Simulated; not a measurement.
Consider the ligand exchange at the Si–N bond: `BN[SiH2]C` + `B[SeH]` → `B[Se][SiH2]C` + `BN`.

Isolated molecules relaxed with PBE0-D4/def2-TZVP; ΔE leaves out vibrations. CCSD(T)/CBS is the MP2 limit (def2-TZVPP, def2-QZVPP) plus CCSD(T) − MP2 in def2-TZVPP, frozen cores. This one scheme is used for every species. Functionals use def2-TZVPP. For Se outer-core shells are correlated without core-valence functions, which leaves a few kJ/mol of doubt a bond. Scalar relativity is left out up to krypton. Each species was taken in one conformer, which may not be the lowest.

`BN[SiH2]C`:

Cartesian coordinates in Å:
```
B -1.500 -1.470 -0.667
N -0.734 -0.868 0.335
Si -0.154 0.782 0.363
C 1.681 0.875 0.050
H -1.815 -2.622 -0.565
H -1.829 -0.817 -1.617
H -0.478 -1.452 1.120
H -0.450 1.360 1.704
H -0.911 1.519 -0.678
H 2.025 1.913 0.092
H 2.238 0.307 0.799
H 1.927 0.473 -0.935
```

`B[SeH]`:

```xyz
5

B     0.352    0.077    0.526
Se    0.027   -0.575   -1.227
H    -0.464    0.723    1.101
H     1.410   -0.205    0.995
H    -1.324   -0.020   -1.396
```

`B[Se][SiH2]C`:

Z-matrix (Å, degrees):
```
Si
Se 1 2.302
C 1 1.863 2 110.9
H 1 1.486 2 105.8 3 120.7
H 1 1.485 2 108.2 3 -122.3
B 2 1.907 1 97.4 3 67.8
H 3 1.092 1 110.7 2 59.5
H 3 1.092 1 110.5 2 -60.5
H 3 1.093 1 110.3 2 179.7
H 6 1.193 2 121.0 1 0.9
H 6 1.192 2 117.0 1 -179.2
```

`BN`:

Z-matrix (Å, degrees):
```
B
N 1 1.385
H 1 1.197 2 119.0
H 1 1.197 2 119.0 3 -180.0
H 2 1.006 1 123.2 3 -0.0
H 2 1.006 1 123.2 3 180.0
```

```
             level  ΔE (kJ/mol)  difference from CCSD(T)/CBS
         r2SCAN-D4        -20.3                         -1.5
           ωB97M-V        -16.9                          1.9
               PBE        -24.5                         -5.7
     HF/def2-TZVPP         -6.6                         12.2
   CCSD/def2-TZVPP        -12.8                          6.0
     HF/def2-QZVPP         -5.5                         13.3
SCS-MP2/def2-QZVPP        -16.3                          2.5
      HF/CBS(def2)         -5.3                         13.5
     MP2/CBS(def2)        -23.5                         -4.7
    CCSD/CBS(def2)        -16.8                          2.0
       CCSD(T)/CBS        -18.8                            0
```

Largest T1 diagnostic among the species: 0.013.

In def2-TZVPP, CCSD(T) changes the Hartree–Fock value by −8.3 kJ/mol (the triples alone add −2.1 kJ/mol) and MP2 changes it by −13.0 kJ/mol. The D4 term adds −3.7 kJ/mol with B3LYP and −2.0 kJ/mol with PBE0; it sums over pairs of atoms, weighted by their polarisabilities, and B3LYP, whose exchange is more repulsive, gets the larger term.

B3LYP here is the variant with VWN-RPA as its local correlation; programs differ in this.

CCSD(T)/CBS has its own doubt, a few kJ/mol and more with outer-core shells, so smaller differences from it don't rank the levels.

Wall-clock times of runs on species here (5 to 12 atoms): PBE0-D4/def2-TZVPP single point (4 runs), 0.65 to 5 s each on 2 to 4 threads; B97M-V/def2-TZVPP single point (3 runs), 1.8 to 14 s each on 2 threads; CCSD(T)/def2-TZVPP single point (4 runs), 2.1 s to 2.8 min each on 2 to 4 threads, plus one NVIDIA H100 GPU for one of the runs; CCSD(T)/def2-QZVPP single point (3 runs), 17 s to 3.2 min each on 2 threads, plus one NVIDIA H100 GPU for one of the runs; PBE0-D4/def2-TZVP relaxation (4 runs), 3.3 to 51 s each on 2 to 4 threads; PBE0-D4/def2-TZVP vibrational analysis (3 runs), 9 s to 3.8 min each on 2 threads. The processor was Arm Neoverse V2 (where recorded). Some hosts and some GPUs were shared, so the times are rough. The program was a development build.
